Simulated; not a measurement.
C4H10Si (`[SiH3]C1CCC1`). Total charge 0; spin multiplicity 1.

```xyz
15

Si    0.1223    1.9063   -0.2402
C     0.3702    0.2636    0.6231
C    -0.9168   -0.5960    0.7352
C    -0.4506   -1.3954   -0.4948
C     0.9711   -0.8452   -0.2810
H    -0.6838    2.8302    0.6050
H     1.4323    2.5502   -0.5355
H    -0.5988    1.7050   -1.5286
H     0.8999    0.4423    1.5633
H    -0.9112   -1.2039    1.6430
H    -1.8835   -0.0907    0.6707
H    -0.5812   -2.4780   -0.4720
H    -0.8954   -1.0123   -1.4151
H     1.5930   -1.5345    0.2950
H     1.5324   -0.5415   -1.1680
```

Question: What are the harmonic wavenumbers in cm⁻¹ at PBE0-D4/def2-TZVP (finite differences of forces, unscaled)? (An estimate is asked.)

Answer: the program gave: 134, 140, 189, 255, 543, 641, 650, 707, 785, 866, 924, 939, 941, 950, 951, 977, 1032, 1051, 1056, 1183, 1205, 1248, 1256, 1272, 1282, 1295, 1478, 1479, 1509, 2208, 2212, 2214, 3059, 3060, 3071, 3081, 3105, 3109, 3136.

Question: Is this a minimum?

Answer: Yes, all 39 modes are real.

Question: Give the ideal-gas thermochemistry at 298.15 K and 1 bar (rigid rotor, harmonic oscillator; point group Cs, symmetry number 1).

Answer: Zero-point energy 330.1 kJ/mol; H(298) − E = 349.5 kJ/mol; entropy 328.0 J/(mol·K), of which translation 164.4, rotation 110.0, vibration 53.6; G(298) − E = 251.7 kJ/mol.

Wall times of runs on this molecule (15 atoms): PBE0-D4/def2-TZVP relaxation, 29 s; PBE0-D4/def2-TZVP vibrational analysis, 5.5 min. They ran on 4 threads of Arm Neoverse V2. The hosts were shared with other jobs. The program was a development build.
